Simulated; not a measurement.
`CO[AsH2]` + `C[NH][AlH][F]` → `C[N](C)[AlH][F]` + `O[AsH2]`  (substitution at a C–O bond)

Program: an electronic-structure code. Geometries: PBE0-D4/def2-TZVP. ΔE: electronic, gas phase. CCSD(T)/CBS adds triple-zeta CCSD(T) − MP2 to the extrapolated MP2 energy (def2 sets, frozen cores). Functionals use def2-TZVPP. For As outer-core shells are correlated without core-valence functions, which leaves a few kJ/mol of doubt a bond. Scalar relativity is left out up to krypton. Each species was taken in one conformer, which may not be the lowest.

(1) Is it downhill or uphill in electronic energy at CCSD(T)/CBS, and by how much? (Best estimate.)

(2) What do these levels give: LDA (SPW92), BLYP-D4, ωB97M-V, CAM-B3LYP, CCSD/def2-SVP, SCS-MP2/def2-TZVPP? (An estimate is asked.)

Largest T1 diagnostic among the species: 0.012.

Answers

(1) Computed: Downhill: ΔE = -17.1 kJ/mol.

(2) Computed: LDA (SPW92) -20.5, BLYP-D4 -12.7, ωB97M-V -15.1, CAM-B3LYP -11.7, CCSD/def2-SVP -15.2, SCS-MP2/def2-TZVPP -16.4 kJ/mol.

In def2-TZVPP, CCSD(T) changes the Hartree–Fock value by −10.2 kJ/mol (the triples alone add −1.0 kJ/mol) and MP2 changes it by −13.3 kJ/mol. Leaving LDA and LC-ωPBE aside and taking each functional with its dispersion term where it has one, the values, not all of them listed here, spread over 5.3 kJ/mol, from PBE-QIDH to BHLYP-D4. LDA lies −4.8 kJ/mol from PBE without D4.

Wall-clock times of runs on species here (5 to 12 atoms): LC-wPBE/def2-TZVPP single point, 1.1 s on 2 threads; PBE0-D4/def2-TZVP vibrational analysis (4 runs), 28 s to 2.2 min each on 2 to 4 threads. They ran on Arm Neoverse V1 or Arm Neoverse V2 (where recorded). Some hosts were shared with other jobs. The program was a development build.
